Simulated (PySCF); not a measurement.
# Static response to an electric field

CH8B2GeO.
Geometry (PBE0-D3(BJ)/def2-SVP, Å), atoms numbered from 1 in this order:
```xyz
13
CH8B2GeO angstrom
B     -1.788   -0.067    1.048
C     -1.241   -0.018   -0.395
B     -0.115    1.109   -0.353
O      1.170    0.874   -0.033
Ge     2.093   -0.590    0.466
H     -1.319   -0.836    1.860
H     -2.640    0.706    1.425
H     -1.999    0.335   -1.113
H     -0.791   -0.972   -0.712
H     -0.402    2.263   -0.604
H      3.190   -0.759   -0.593
H      1.159   -1.808    0.525
H      2.673   -0.249    1.844
```

Level: CAM-B3LYP/def2-SVPD (PySCF), static field, nuclei fixed, core orbitals frozen in the response. The polarisability tensor in these axes (au):

```
x   83.83 -4.74 -0.79
y   -4.74 69.64 -3.54
z   -0.79 -3.54 68.87
```

Question: What are the eigenvalues, a third of the trace, and Δα (Δα² = ½Σ(αi − αj)² over the three pairs)?

Answer: Principal values 64.91, 72.17 and 85.28 au; mean 74.12 au = 10.98 Å³ = 12.22 × 10⁻⁴⁰ C²·m²/J; Δα = 17.88 au (24 % of the mean).

Question: What is the dipole moment, and where does it point?

Answer: (1.06, -1.79, -0.24) D, 2.09 D in size, pointing from the negative to the positive side. Measured along this direction, the outermost atoms are H7 and H10 at the negative end and H11 at the positive end.

Question: Find the Langevin capture rate constant for H3O+ (19.018 u) meeting this molecule (131.997 u), k = 2.342 × 10⁻⁹ cm³/s × √(α in Å³ / reduced mass in u).

Answer: The reduced mass is 16.62 u, so k = 1.90 × 10⁻⁹ cm³/s. The formula leaves out the permanent dipole, which adds to the capture rate.

Question: Give the eigenvalues of the traceless quadrupole moment Θ = ½Σq(3rr − r²1), origin at the centre of nuclear charge.

Answer: -3.81, -1.05, 4.87 D·Å. The values depend on the origin, since the dipole doesn't vanish. The electronic extent ⟨r²⟩ about the same centre is 846 bohr², a root-mean-square distance of 1.92 Å for the 64 electrons.

Question: Give the principal axes and the span of the nuclei along them.

Answer: Largest value along (0.96, -0.29, 0.02), where the nuclei span 5.97 Å; middle along (-0.21, -0.64, 0.74), 4.00 Å; least along (0.21, 0.71, 0.67), 2.95 Å. The response follows the extents in order.

Question: Estimate the molar refractivity from the static electronic polarisability.

Answer: Lorentz–Lorenz: R = (4π/3)N_A α = 2.5225 cm³/(mol·Å³) × 10.98 Å³ = 27.7 cm³/mol, in the limit of long wavelengths.

Isolated species at its PBE0-D3(BJ)/def2-SVP geometry (one conformer only). The calculation is non-relativistic, for germanium too.

Time and hardware: the TDDFT CAM-B3LYP/def2-SVPD run behind this (13 atoms in its input) took 2.2 min on one thread of Arm Neoverse V1, with a peak memory of 1 GiB. The host was shared with other jobs.
